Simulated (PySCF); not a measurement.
Isomers of C6H10O3Si, mass 158.040 u with the commonest isotopes. Theory: PBE0/pcSseg-1 in PySCF (dipole) on a GFN2-xTB geometry, gas phase. One conformer each, none proved a minimum here; rigid rotors.

Question: Order these by radius of gyration √(Σ m r²/M), smallest first.
A. `[CH3:1][O:2][CH2:3][C@@H:4]1[CH2:5][C:6](=[O:7])[SiH2:8][C:9]1=[O:10]` with C1–O2–C3–C4 -177°, O2–C3–C4–C5 62°, C3–C4–C5–C6 -68°, C4–C5–C6–O7 147°, C5–C6–Si8–C9 11°, C6–Si8–C9–O10 -169°
B. `[CH:1]#[C:2][C@@H:3]1[CH2:4][C@H:5]1[O:6][Si:7]([CH3:8])([OH:9])[OH:10]` with C4–C5–O6–Si7 157°, C5–O6–Si7–C8 -69°, O6–Si7–O9–H -26°, O6–Si7–O10–H 175°
C. `[CH3:1][C:2](=[O:3])[C@@H:4]1[CH2:5][C@:6]1([SiH3:7])[O:8][CH:9]=[O:10]` with C1–C2–C4–C5 -163°, C5–C6–O8–C9 162°, C6–O8–C9–O10 -1°
D. `[CH3:1][O:2][SiH:3]([O:4][CH3:5])[c:6]1[cH:7][cH:8][cH:9][o:10]1` with C1–O2–Si3–O4 59°, O2–Si3–O4–C5 170°, O2–Si3–C6–C7 15°
E. `[CH3:1][SiH:2]([CH3:3])/[CH:4]=[CH:5]/[C:6](=[O:7])[O:8][CH:9]=[O:10]` with C1–Si2–C4–C5 -120°, C4–C5–C6–O7 0°, C5–C6–O8–C9 180°, C6–O8–C9–O10 0°

Answer: A (2.068 Å), C (2.235 Å), D (2.354 Å), B (2.449 Å), E (3.016 Å).

Question: Order these by rotational constant A, smallest first.
A. `[CH:1]#[C:2][C@@H:3]1[CH2:4][C@H:5]1[O:6][Si:7]([CH3:8])([OH:9])[OH:10]` with C4–C5–O6–Si7 157°, C5–O6–Si7–C8 -69°, O6–Si7–O9–H -26°, O6–Si7–O10–H 175°
B. `[CH3:1][C:2](=[O:3])[C@@H:4]1[CH2:5][C@:6]1([SiH3:7])[O:8][CH:9]=[O:10]` with C1–C2–C4–C5 -163°, C5–C6–O8–C9 162°, C6–O8–C9–O10 -1°
C. `[O:1]=[CH:2][C@@H:3]1[CH2:4][SiH2:5][C@@H:6]([C:7](=[O:8])[OH:9])[CH2:10]1` with O1–C2–C3–C4 6°, Si5–C6–C7–O8 94°, C6–C7–O9–H 178°, C2–C3–C4–Si5 -159°, C3–C4–Si5–C6 14°, C4–Si5–C6–C7 -107°, Si5–C6–C10–C3 -36°
D. `[CH3:1][O:2][CH2:3][C@@H:4]1[CH2:5][C:6](=[O:7])[SiH2:8][C:9]1=[O:10]` with C1–O2–C3–C4 -177°, O2–C3–C4–C5 62°, C3–C4–C5–C6 -68°, C4–C5–C6–O7 147°, C5–C6–Si8–C9 11°, C6–Si8–C9–O10 -169°
E. `[CH3:1][SiH:2]([CH3:3])/[CH:4]=[CH:5]/[C:6](=[O:7])[O:8][CH:9]=[O:10]` with C1–Si2–C4–C5 -120°, C4–C5–C6–O7 0°, C5–C6–O8–C9 180°, C6–O8–C9–O10 0°

Answer: D (1298 MHz), B (1826 MHz), A (2062 MHz), C (2136 MHz), E (3327 MHz).

Question: Order these by out-of-plane moment Σ m c² = (Ia + Ib − Ic)/2, largest first.
A. `[CH3:1][O:2][SiH:3]([O:4][CH3:5])[c:6]1[cH:7][cH:8][cH:9][o:10]1` with C1–O2–Si3–O4 59°, O2–Si3–O4–C5 170°, O2–Si3–C6–C7 15°
B. `[CH3:1][SiH:2]([CH3:3])/[CH:4]=[CH:5]/[C:6](=[O:7])[O:8][CH:9]=[O:10]` with C1–Si2–C4–C5 -120°, C4–C5–C6–O7 0°, C5–C6–O8–C9 180°, C6–O8–C9–O10 0°
C. `[O:1]=[CH:2][C@@H:3]1[CH2:4][SiH2:5][C@@H:6]([C:7](=[O:8])[OH:9])[CH2:10]1` with O1–C2–C3–C4 6°, Si5–C6–C7–O8 94°, C6–C7–O9–H 178°, C2–C3–C4–Si5 -159°, C3–C4–Si5–C6 14°, C4–Si5–C6–C7 -107°, Si5–C6–C10–C3 -36°
D. `[CH3:1][C:2](=[O:3])[C@@H:4]1[CH2:5][C@:6]1([SiH3:7])[O:8][CH:9]=[O:10]` with C1–C2–C4–C5 -163°, C5–C6–O8–C9 162°, C6–O8–C9–O10 -1°
E. `[CH:1]#[C:2][C@@H:3]1[CH2:4][C@H:5]1[O:6][Si:7]([CH3:8])([OH:9])[OH:10]` with C4–C5–O6–Si7 157°, C5–O6–Si7–C8 -69°, O6–Si7–O9–H -26°, O6–Si7–O10–H 175°
F. `[CH3:1][O:2][CH2:3][C@@H:4]1[CH2:5][C:6](=[O:7])[SiH2:8][C:9]1=[O:10]` with C1–O2–C3–C4 -177°, O2–C3–C4–C5 62°, C3–C4–C5–C6 -68°, C4–C5–C6–O7 147°, C5–C6–Si8–C9 11°, C6–Si8–C9–O10 -169°

Answer: F (134.12 u·Å²), D (98.91 u·Å²), E (83.41 u·Å²), B (70.63 u·Å²), C (49.60 u·Å²), A (20.73 u·Å²).

```csv
SMILES,point group,Ia (u·Å²),Ib (u·Å²),Ic (u·Å²),κ,μa (D),μb (D),μc (D)
CC(=O)[C@@H]1C[C@]1([SiH3])OC=O,C1,276.72,611.42,690.31,-0.83,0.67,0.98,0.59
C#C[C@@H]1C[C@H]1O[Si](C)(O)O,C1,245.06,786.17,864.40,-0.92,0.62,0.12,0.29
C[SiH](C)/C=C/C(=O)OC=O,Cs,151.91,1356.40,1367.04,-1.00,3.58,0.03,2.75
CO[SiH](OC)c1ccco1,C1,279.76,616.79,855.09,-0.62,0.05,0.49,0.14
O=C[C@@H]1C[SiH2][C@@H](C(=O)O)C1,C1,236.56,678.84,816.20,-0.83,2.71,0.44,0.65
COC[C@@H]1CC(=O)[SiH2]C1=O,C1,389.28,421.01,542.04,0.47,0.87,2.66,1.09
```

Run times: 6 timed runs behind this (PBE0/pcSseg-1 NMR shielding; inputs of 20 atoms) took 54 s to 2.7 min of wall time each (median 99 s), on one thread of various Arm Neoverse and Intel Xeon processors. The hosts were shared, so the times are rough.
